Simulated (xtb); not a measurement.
Level of theory: GFN2-xTB (xtb).

```
xtb start.xyz --ohess tight --gfn 2 --chrg 0 --uhf 0 --iterations 400

# start.xyz
5

Hf     0.000000     0.000000     0.000000
F     -0.685456    -1.614904     1.409445
F     -1.762034     1.258802    -0.612335
F      1.525973     1.295302     1.028543
Br     1.171754    -1.194245    -2.321412
```

Output:

```
[...]

         #    Occupation            Energy/Eh            Energy/eV
      -------------------------------------------------------------
         1        2.0000           -0.9265394             -25.2124
       ...           ...                  ...                  ...
        10        2.0000           -0.5413238             -14.7302
        11        2.0000           -0.5398465             -14.6900
        12        2.0000           -0.5398465             -14.6900
        13        2.0000           -0.5387441             -14.6600
        14        2.0000           -0.5014641             -13.6455
        15        2.0000           -0.4850102             -13.1978
        16        2.0000           -0.4850102             -13.1978 (HOMO)
        17                         -0.3134331              -8.5289 (LUMO)
        18                         -0.3134331              -8.5289
        19                         -0.3044818              -8.2854
        20                         -0.2738737              -7.4525
        21                         -0.2738736              -7.4525
       ...                                ...                  ...
        30                          0.8385771              22.8188
      -------------------------------------------------------------
                  HL-Gap            0.1715771 Eh            4.6689 eV
             Fermi-level           -0.3992217 Eh          -10.8634 eV


         :::::::::::::::::::::::::::::::::::::::::::::::::::::
         ::                     SUMMARY                     ::
         :::::::::::::::::::::::::::::::::::::::::::::::::::::
         :: total energy             -20.109458875197 Eh    ::
         :: gradient norm              0.000350885985 Eh/a0 ::
         :: HOMO-LUMO gap              4.668850112482 eV    ::
         ::.................................................::
         :: SCC energy               -20.146120762735 Eh    ::
         :: -> isotropic ES            0.018887319573 Eh    ::
         :: -> anisotropic ES         -0.012942380527 Eh    ::
         :: -> anisotropic XC         -0.025813786805 Eh    ::
         :: -> dispersion             -0.002594287139 Eh    ::
         :: repulsion energy           0.036661887538 Eh    ::
         :: add. restraining           0.000000000000 Eh    ::
         :: total charge              -0.000000000000 e     ::
         :::::::::::::::::::::::::::::::::::::::::::::::::::::

           -------------------------------------------------
          |                Numerical Hessian                |
           -------------------------------------------------
step length          :   0.00500
SCC accuracy         :   0.30000
Hessian scale factor :   1.00000
frozen atoms in %    :   0.00000    0
RMS gradient         :   0.00035
estimated CPU  time      0.00 min
estimated wall time      0.00 min

writing file <hessian>.

 projected vibrational frequencies (cm⁻¹)
eigval :       -0.00    -0.00     0.00     0.00     0.00     0.00
eigval :       84.52    84.52   117.81   117.82   122.67   282.56
eigval :      479.93   518.41   518.41
           -------------------------------------------------
          |                Property Printout                |
           -------------------------------------------------

    * Orbital Energies and Occupations

         #    Occupation            Energy/Eh            Energy/eV
      -------------------------------------------------------------
         1        2.0000           -0.9265395             -25.2124
       ...           ...                  ...                  ...
         4        2.0000           -0.8806260             -23.9631
         5        2.0000           -0.5985657             -16.2878
         6        2.0000           -0.5539838             -15.0747
         7        2.0000           -0.5496207             -14.9559
         8        2.0000           -0.5496206             -14.9559
         9        2.0000           -0.5413241             -14.7302
        10        2.0000           -0.5413240             -14.7302
        11        2.0000           -0.5398467             -14.6900
        12        2.0000           -0.5398467             -14.6900
        13        2.0000           -0.5387442             -14.6600
        14        2.0000           -0.5014640             -13.6455
        15        2.0000           -0.4850100             -13.1978
        16        2.0000           -0.4850100             -13.1978 (HOMO)
        17                         -0.3134336              -8.5290 (LUMO)
        18                         -0.3134336              -8.5290
        19                         -0.3044823              -8.2854
        20                         -0.2738741              -7.4525
        21                         -0.2738741              -7.4525
        22                         -0.0497576              -1.3540
        23                         -0.0017583              -0.0478
        24                         -0.0017583              -0.0478
        25                          0.0183438               0.4992
        26                          0.0183438               0.4992
        27                          0.2123971               5.7796
       ...                                ...                  ...
        30                          0.8385765              22.8188
      -------------------------------------------------------------
                  HL-Gap            0.1715764 Eh            4.6688 eV
             Fermi-level           -0.3992218 Eh          -10.8634 eV

     #   Z          covCN         q      C6AA      α(0)
     1  72 Hf       2.669     1.287   131.188    24.985
     2   9 F        0.638    -0.404    13.602     4.352
     3   9 F        0.638    -0.404    13.602     4.352
     4   9 F        0.638    -0.404    13.602     4.352
     5  35 Br       0.755    -0.075   186.490    22.016

 Mol. C6AA /au·bohr⁶  :       1247.274495
 Mol. C8AA /au·bohr⁸  :      96704.389590
 Mol. α(0) /au        :         60.057878

Wiberg/Mayer (AO) data.
largest (>0.10) Wiberg bond orders for each atom

 ---------------------------------------------------------------------------
     #   Z sym  total        # sym  WBO       # sym  WBO       # sym  WBO
 ---------------------------------------------------------------------------
     1  72 Hf   3.727 --     5 Br   1.211     2 F    0.839     4 F    0.839
                             3 F    0.839
     2   9 F    1.018 --     1 Hf   0.839
     3   9 F    1.018 --     1 Hf   0.839
     4   9 F    1.018 --     1 Hf   0.839
     5  35 Br   1.437 --     1 Hf   1.211
 ---------------------------------------------------------------------------

Topologies differ in total number of bonds
Writing topology from bond orders to xtbtopo.mol

molecular dipole:
                 x           y           z       tot (Debye)
 q only:        0.385      -0.392      -0.763
   full:       -0.463       0.472       0.918       2.877
molecular quadrupole (traceless):
                xx          xy          yy          xz          yz          zz
 q only:       -0.879      -0.907      -0.845      -1.763       1.797       1.724
  q+dip:        2.208       2.277       2.121       4.427      -4.512      -4.328
   full:        2.458       2.536       2.362       4.929      -5.024      -4.820

           -------------------------------------------------
          |                Geometry Summary                 |
           -------------------------------------------------

      molecular mass/u    :      315.3837160
   center of mass at/Å    :        0.1985008      -0.2023155      -0.3932639
  moments of inertia/u·Å² :        0.1716825E+03   0.4815062E+03   0.4815062E+03
rotational constants/cm⁻¹ :        0.9819076E-01   0.3501021E-01   0.3501021E-01

 * 4 selected distances

     #   Z          #   Z                                           value/Å
     1  72 Hf       2   9 F                                       1.8236422
     1  72 Hf       3   9 F                                       1.8236422
     1  72 Hf       4   9 F                                       1.8236420 (min)
     1  72 Hf       5  35 Br                                      2.3953147 (max)

 * 2 distinct bonds (by element types)

   Z      Z             #   av. dist./Å        max./Å        min./Å
   9 F   72 Hf          3     1.8236421     1.8236422     1.8236420
  35 Br  72 Hf          1     2.3953147     2.3953147     2.3953147

           -------------------------------------------------
          |               Frequency Printout                |
           -------------------------------------------------
 projected vibrational frequencies (cm⁻¹)
eigval :       -0.00    -0.00     0.00     0.00     0.00     0.00
eigval :       84.52    84.52   117.81   117.82   122.67   282.56
eigval :      479.93   518.41   518.41
 reduced masses (amu)
   1:101.74   2: 47.60   3: 84.53   4:114.17   5: 91.79   6: 93.66   7: 54.95   8: 54.95
   9: 27.02  10: 27.02  11: 38.80  12:107.09  13: 25.81  14: 38.52  15: 38.52
 IR intensities (km·mol⁻¹)
   1:  0.20   2:  0.12   3:  0.26   4:  0.23   5:  0.32   6:  0.31   7: 19.74   8: 19.73
   9: 17.02  10: 17.02  11: 71.07  12: 23.50  13: 37.87  14: 63.59  15: 63.60
Molecule has the following symmetry elements: (C3) 3*(sigma)
It seems to be the C3v point group
 Raman intensities (Ä⁴*amu⁻¹)
   1:  0.00   2:  0.00   3:  0.00   4:  0.00   5:  0.00   6:  0.00   7:  0.00   8:  0.00
   9:  0.00  10:  0.00  11:  0.00  12:  0.00  13:  0.00  14:  0.00  15:  0.00
 output can be read by thermo (or use thermo option).
 writing <g98.out> molden fake output.
 recommended (thermochemical) frequency scaling factor: 1.0
           -------------------------------------------------
          |             Thermodynamic Functions             |
           -------------------------------------------------

c3v symmetry found (for desy threshold:  0.10E+00) used in thermo

          ...................................................
          :                      SETUP                      :
          :.................................................:
          :  # frequencies                           9      :
          :  # imaginary freq.                       0      :
          :  linear?                             false      :
          :  only rotor calc.                    false      :
          :  symmetry                              c3v      :
          :  rotational number                       3      :
          :  scaling factor                  1.0000000      :
          :  rotor cutoff                   50.0000000 cm⁻¹ :
          :  imag. cutoff                  -20.0000000 cm⁻¹ :
          :.................................................:

    mode    ω/cm⁻¹     T·S(HO)/kcal·mol⁻¹    T·S(FR)/kcal·mol⁻¹   T·S(vib)
   ------------------------------------------------------------------------
       1     84.52    -1.12795 ( 89.09%)    -0.90089 ( 10.91%)    -1.10317
       2     84.52    -1.12792 ( 89.09%)    -0.90087 ( 10.91%)    -1.10315
       3    117.81    -0.93499 ( 96.86%)    -0.80254 (  3.14%)    -0.93083
       4    117.82    -0.93496 ( 96.86%)    -0.80253 (  3.14%)    -0.93080
       5    122.67    -0.91169 ( 97.31%)    -0.79057 (  2.69%)    -0.90844
       6    282.56    -0.45262 ( 99.90%)    -0.54345 (  0.10%)    -0.45271
   ------------------------------------------------------------------------

   temp. (K)  partition function   enthalpy   heat capacity  entropy
                                   cal/mol     cal/K/mol   cal/K/mol   J/K/mol
 298.15  VIB   188.                 2966.408     14.842     20.148
         ROT  0.161E+06              888.752      2.981     26.802
         INT  0.302E+08             3855.160     17.823     46.950
         TR   0.542E+28             1481.254      4.968     43.122
         TOT                        5336.4139    22.7915    90.0720   376.8611

       T/K    H(0)-H(T)+PV         H(T)/Eh          T*S/Eh         G(T)/Eh
   ------------------------------------------------------------------------
    298.15    0.850412E-02    0.138046E-01    0.427961E-01   -0.289915E-01
   ------------------------------------------------------------------------

         :::::::::::::::::::::::::::::::::::::::::::::::::::::
         ::                  THERMODYNAMIC                  ::
         :::::::::::::::::::::::::::::::::::::::::::::::::::::
         :: total free energy         -20.138450336602 Eh   ::
         ::.................................................::
         :: total energy              -20.109458875199 Eh   ::
         :: zero point energy           0.005300512947 Eh   ::
         :: G(RRHO) w/o ZPVE           -0.034291974351 Eh   ::
         :: G(RRHO) contrib.           -0.028991461404 Eh   ::
         :::::::::::::::::::::::::::::::::::::::::::::::::::::

optimized geometry written to: xtbopt.xyz

           -------------------------------------------------
          | TOTAL ENERGY              -20.109458875199 Eh   |
          | TOTAL ENTHALPY            -20.095654245333 Eh   |
          | TOTAL FREE ENERGY         -20.138450336602 Eh   |
          | GRADIENT NORM               0.000350771087 Eh/α |
          | HOMO-LUMO GAP               4.668831794046 eV   |
           -------------------------------------------------

------------------------------------------------------------------------
```

Cost: roughly 0.3 core-seconds.
